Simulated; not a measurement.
Reactions of `BN1[SiH2]C1F`.

Program: an electronic-structure code. Geometries: PBE0-D4/def2-TZVP. ΔE: electronic, gas phase. CBS: MP2 limit from def2 TZ/QZ plus the TZ coupled-cluster correction, frozen cores. This one scheme is used for every species, atoms too. Functionals use def2-TZVPP. No spin–orbit coupling; open shells (•) take unrestricted orbitals. Spin–orbit coupling would lower the free atoms: a little for B, C, F, Si. Elements past krypton have def2 core potentials. Bonds to Sn are less sure, by a few kJ/mol each and by 10 to 20 or more in all where they break to atoms, as the def2 sets lack core-valence functions. Each species was taken in one conformer, which may not be the lowest. Close contacts that the SMILES don't draw, and that count in the energies: Si···N 2.41 Å in `FC1NB[SiH2]1`.

```
                                                       reaction  CCSD(T)/CBS(def2) (kcal/mol)
        `BN1[SiH2]C1F` + `COC(O)S` → `BSC(O)OC` + `FC1N[SiH2]1`                             ?
                                `BN1[SiH2]C1F` → `FC1NB[SiH2]1`                          -8.6
`BN1[SiH2]C1F` + `[CH3][SnH3]` → `B[CH2][SnH3]` + `FC1N[SiH2]1`                          23.1
                               `BN1[SiH2]C1F` → `C=NB(F)[SiH3]`                             ?
          `BN1[SiH2]C1F` + `C1=CC1` → `BC1=CC1` + `FC1N[SiH2]1`                          17.1
                `BN1[SiH2]C1F` → B• + C• + F• + 5 H• + N• + Si•                         854.4
```

Problem. Fill in the missing values. (Estimate.)

Solution. The program gave: `BN1[SiH2]C1F` + `COC(O)S` → `BSC(O)OC` + `FC1N[SiH2]1`: +5.3 kcal/mol; `BN1[SiH2]C1F` → `C=NB(F)[SiH3]`: -40.9 kcal/mol.

Largest T1 diagnostic: 0.015, for `C=NB(F)[SiH3]`.

Wall-clock times of runs on species here (7 to 13 atoms): PBE0-D4/def2-TZVPP single point (10 runs), 0.3 to 4 s each on 2 to 4 threads, plus one NVIDIA H100 GPU for one of the runs; PBE0-D4/def2-TZVP vibrational analysis (5 runs), 9.5 s to 2.5 min each on 2 to 4 threads. They ran on various AMD EPYC, Arm Neoverse and Intel Xeon processors (where recorded). Some hosts and some GPUs were shared, and the program was a development build.
